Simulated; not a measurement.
The numbers below are computed, except where a source is named.
The francium ion Fr+, 86 electrons, occupied as [Rn] (the NIST ground configuration). Code: a radial shooting solver on a logarithmic mesh with Libxc functionals. Model: Dirac Kohn-Sham, BLYP, spin-unpolarised, spherical densities, finite nucleus; Fermi nuclear charge, rms radius 5.6951 fm.

Spin-orbit splittings of the eigenvalues, e(l+1/2) - e(l-1/2), with zeta = 2 splitting/(2l+1) and mean radii in bohr:

shell  occ.  splitting (eV)  zeta (eV)  <r> j=l-1/2  <r> j=l+1/2
2p        6            2910       1940      0.05011      0.05966
3p        6           660.1      440.1       0.1506       0.1679
3d       10           137.6      55.04       0.1453       0.1505
4p        6           167.0      111.3       0.3495       0.3850
4d       10           31.08      12.43       0.3850       0.3960
4f       14           7.620      2.177       0.3945       0.4002
5p        6           35.84      23.89       0.7891       0.8720
5d       10           4.968      1.987        1.017        1.050
6p        6           4.620      3.080        2.046        2.333

Run time: the calculation behind this took 0.18 s of wall time on one thread (processor not recorded).
